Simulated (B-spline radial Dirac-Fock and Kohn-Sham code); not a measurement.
Internal conversion coefficients of Sg at 475 keV

Z = 106 (seaborgium), transition energy 475 keV. Method: a Dirac-Hartree-Slater potential of the neutral atom with a Latter tail (no hole, which puts coefficients of high multipoles low close above an edge), finite nucleus with surface currents. Computed with an atomic code on a B-spline grid. Subshells that would emit electrons below 1 keV are left out.

```tsv
subshell	electron energy (keV)	E1	E5	M1	M3	M5
K	309.29	0.0177	0.510	0.773	2.44	6.54
L1	442.11	0.00273	0.911	0.155	1.09	7.20
L2	443.00	0.000917	4.28	0.0286	0.295	2.88
L3	451.04	0.000334	0.453	0.000374	0.234	7.06
M1	466.30	0.000649	0.308	0.0381	0.304	2.32
M2	466.74	0.000241	1.38	0.00795	0.0890	0.949
M3	468.66	9.54e-05	0.150	0.000110	0.0767	2.56
M4	469.36	2.70e-06	0.0544	3.35e-06	0.00167	0.0873
M5	469.71	2.82e-06	0.0144	2.03e-06	0.000254	0.0778
N1	472.59	0.000186	0.0963	0.0110	0.0907	0.715
N2	472.80	6.90e-05	0.415	0.00231	0.0264	0.288
N3	473.34	2.78e-05	0.0455	3.22e-05	0.0232	0.792
N4	473.67	9.19e-07	0.0193	1.15e-06	0.000589	0.0312
N5	473.76	9.58e-07	0.00511	6.93e-07	8.93e-05	0.0280
N6	474.20	4.06e-09	2.13e-05	2.98e-09	3.45e-07	0.000125
N7	474.23	5.86e-09	1.55e-05	3.94e-09	3.97e-08	3.70e-05
total		0.0231	8.84	1.02	4.72	32.2
```

**Question.** For a pure M5 transition, what fraction of decays emits a photon?

**Answer.** 1/(1 + α) = 0.0302 with the total α = 32.2; the total includes the outer subshells that are not listed.
